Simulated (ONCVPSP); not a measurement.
# Pseudopotential generation for aluminium (Al): ONCV, PBE, scalar-relativistic.

ONCVPSP 4.0.1 was run on this input:

```
# ATOM AND REFERENCE CONFIGURATION
# atsym  z   nc   nv     iexc    psfile
  Al 13.00    1    4        4      upf
#
#   n    l    f
    1    0    2.00
    2    0    2.00
    2    1    6.00
    3    0    2.00
    3    1    1.00
#
# PSEUDOPOTENTIAL AND OPTIMIZATION
# lmax
    1
#
#   l,   rc,      ep,       ncon, nbas, qcut
    0    1.30    0.00    4    8   10.70
    1    0.95    0.00    4    8   17.80
#
# LOCAL POTENTIAL
# lloc, lpopt,  rc(5),   dvloc0
    4    4    0.80    0.00
#
# VANDERBILT-KLEINMAN-BYLANDER PROJECTORs
# l, nproj, debl
    0    3    1.10
    1    2    3.40
#
# MODEL CORE CHARGE
# icmod, fcfact, rcfact
    0    0.00    0.00
#
# LOG DERIVATIVE ANALYSIS
# epsh1, epsh2, depsh
   -5.00    5.00    0.04
#
# OUTPUT GRID
# rlmax, drl
    6.00    0.01
#
# TEST CONFIGURATIONS
# ncnf
    4
# nvcnf
#   n    l    f
    4
    2    0    2.00
    2    1    6.00
    3    0    2.00
    3    1    0.00
#
    4
    2    0    2.00
    2    1    6.00
    3    0    1.00
    3    1    0.00
#
    4
    2    0    2.00
    2    1    6.00
    3    0    0.00
    3    1    0.00
#
    4
    2    0    1.00
    2    1    6.00
    3    0    2.00
    3    1    1.00
#
```

Command:

```bash
oncvpsp.x < Al.dat > Al.out
```

Resulting log (shortened: citation, most of the input echo, consistency checks and plot data are left out):

```
ONCVPSP  (Optimized Norm-Conservinng Vanderbilt PSeudopotential)
scalar-relativistic version 4.0.1

#   n    l    f        energy (Ha)
    1    0    2.00    -5.5533531E+01
    2    0    2.00    -3.9749958E+00
    2    1    6.00    -2.5593353E+00
    3    0    2.00    -2.8491419E-01
    3    1    1.00    -9.9667823E-02

Reference configufation results
  iterations    25
  all-electron total energy (Ha)   -2.42684666D+02

Begin loop to  construct optimized pseudo wave functions
and semi-local pseudopoentials for all angular momenta

   Wellstate for l =  0  n =  4
     eigenvalue =   0.8151
     asymptotic potential =   1.3151
     half-point radius =  3.7353

Calculating optimized projector #   1

 for l=   0

    Fraction of norm inside rc  0.977422
    Optimizing pswf for qcut=  10.71 a_B^-1,  ecut=  57.39 Ha
    Residual kinetic energy error=  3.49D-09 Ha

    Energy error per electron        Cutoff
         Ha          eV             Ha
         0.01000     0.27211       21.16
         0.00100     0.02721       28.91
         0.00010     0.00272       36.31
         0.00001     0.00027       42.27

Calculating optimized projector #   2

 for l=   0

    Fraction of norm inside rc  0.070276
    Optimizing pswf for qcut=  10.71 a_B^-1,  ecut=  57.39 Ha
    Residual kinetic energy error=  2.68D-08 Ha

    Energy error per electron        Cutoff
         Ha          eV             Ha
         0.01000     0.27211       13.59
         0.00100     0.02721       20.45
         0.00010     0.00272       26.84
         0.00001     0.00027       33.65

Calculating optimized projector #   3

 for l=   0

    Fraction of norm inside rc  0.079454
    Optimizing pswf for qcut=  10.71 a_B^-1,  ecut=  57.39 Ha
    Residual kinetic energy error=  1.49D-08 Ha

    Energy error per electron        Cutoff
         Ha          eV             Ha
         0.01000     0.27211       14.28
         0.00100     0.02721       20.80
         0.00010     0.00272       26.57
         0.00001     0.00027       31.81

Calculating optimized projector #   1

 for l=   1

    Fraction of norm inside rc  0.870183
    Optimizing pswf for qcut=  17.79 a_B^-1,  ecut= 158.30 Ha
    Residual kinetic energy error=  1.90D-08 Ha

    Energy error per electron        Cutoff
         Ha          eV             Ha
         0.01000     0.27211       83.08
         0.00100     0.02721      102.13
         0.00010     0.00272      118.16
         0.00001     0.00027      131.61

Calculating optimized projector #   2

 for l=   1

    Fraction of norm inside rc  0.017916
    Optimizing pswf for qcut=  17.79 a_B^-1,  ecut= 158.30 Ha
    Residual kinetic energy error=  1.65D-09 Ha

    Energy error per electron        Cutoff
         Ha          eV             Ha
         0.01000     0.27211       53.62
         0.00100     0.02721       79.14
         0.00010     0.00272      100.70
         0.00001     0.00027      118.32

Construct Vanderbilt / Kleinmman-Bylander projectors

B matrix Hermiticity error, ll=   0
   1   2    2.8647E-04
   1   3   -3.7597E-04
   2   3    2.9466E-05

  Orthonormal projector coefficients  4.6215E+00  8.2565E-01 -4.3414E-01

B matrix Hermiticity error, ll=   1
   1   2    1.3416E-04

  Orthonormal projector coefficients -1.8735E+01 -4.4930E+00

Pseudoatom total energy  -80.740535

Diagnostic tests using Vanderbilt-Kleinman-Bylander pseudopotentials
  1 or more projectors used as specified by nproj input data

   l    rcore       rmatch      e in        delta e   norm test  slope test

   0   1.3058853   1.3455348  -3.9749958   0.0000068   1.0001590   1.0001339
   0   1.3058853   1.3455348  -0.2849142   0.0000039   1.0000290   1.0000183
   0   1.3058853   1.3455348   0.8150858   0.0000383   1.0001633   1.0001633

   1   0.9510691   0.9799456  -2.5593353  -0.0000188   1.0001391   1.0001621
   1   0.9510691   0.9799456  -0.0996678   0.0000058   1.0000827   1.0000806

 Testing for bound ghosts
   n   l    E NL Schr. Eq   E Basis Diag.   E Cutoff

   1   0       -3.974989       -3.974989    205.71
   2   0       -0.284910       -0.186136    205.71

   2   1       -2.559354       -2.558869    334.97
   3   1       -0.099662        0.533482    334.97

 Testing for highly-localized positive-energy ghosts
       l    <radius>/rc     E Basis Diag.   E Cutoff

Test configuration 0

   n   l     f        eae           eps        diff
   1   0  2.0000  -55.53353116
   2   0  2.0000   -3.97499583   -3.97498905    6.77D-06
   2   1  6.0000   -2.55933530   -2.55935412   -1.88D-05
   3   0  2.0000   -0.28491419   -0.28491032    3.87D-06
   3   1  1.0000   -0.09966782   -0.09966203    5.79D-06

    Total energies and differences
      AE_ref= -2.42684666D+02  AE_tst= -2.42684666D+02  dif=  0.00D+00
      PS_ref= -8.07405345D+01  PS_tst= -8.07405345D+01  dif=  7.11D-14
      PSP excitation error= -7.11D-14

Test configuration 1

   n   l     f        eae           eps        diff
   1   0  2.0000  -55.84548693
   2   0  2.0000   -4.28139008   -4.28139923   -9.15D-06
   2   1  6.0000   -2.86614977   -2.86562384    5.26D-04
   3   0  2.0000   -0.54427607   -0.54426752    8.55D-06

    Total energies and differences
      AE_ref= -2.42684666D+02  AE_tst= -2.42472946D+02  dif=  2.12D-01
      PS_ref= -8.07405345D+01  PS_tst= -8.05288237D+01  dif=  2.12D-01
      PSP excitation error=  9.93D-06

Test configuration 2

   n   l     f        eae           eps        diff
   1   0  2.0000  -56.31071886
   2   0  2.0000   -4.73212529   -4.73307999   -9.55D-04
   2   1  6.0000   -3.31704612   -3.31694943    9.67D-05
   3   0  1.0000   -0.87271849   -0.87276429   -4.58D-05

    Total energies and differences
      AE_ref= -2.42684666D+02  AE_tst= -2.41766424D+02  dif=  9.18D-01
      PS_ref= -8.07405345D+01  PS_tst= -7.98222693D+01  dif=  9.18D-01
      PSP excitation error= -2.33D-05

Test configuration 3

psatom: WARNING lschvkbb convergence error n,l,iter=   3   1   4
ea(ii),et,emin,emax -1.077042E-01 -1.184746E-01 -1.184746E-01 -1.184746E-01
run_config: WARNING for fully non-local PS atom, stg. 1
 WARNING no output for configuration 4

Test configuration 4

   n   l     f        eae           eps        diff
   1   0  2.0000  -56.75535137
   2   0  1.0000   -4.91869118   -4.94371375   -2.50D-02
   2   1  6.0000   -3.52137974   -3.53413419   -1.28D-02
   3   0  2.0000   -0.66932370   -0.67033261   -1.01D-03
   3   1  1.0000   -0.42303690   -0.42325446   -2.18D-04

    Total energies and differences
      AE_ref= -2.42684666D+02  AE_tst= -2.38248667D+02  dif=  4.44D+00
      PS_ref= -8.07405345D+01  PS_tst= -7.62925906D+01  dif=  4.45D+00
      PSP excitation error= -1.19D-02
```

The run took about 4.9 s on one core of a shared server CPU.
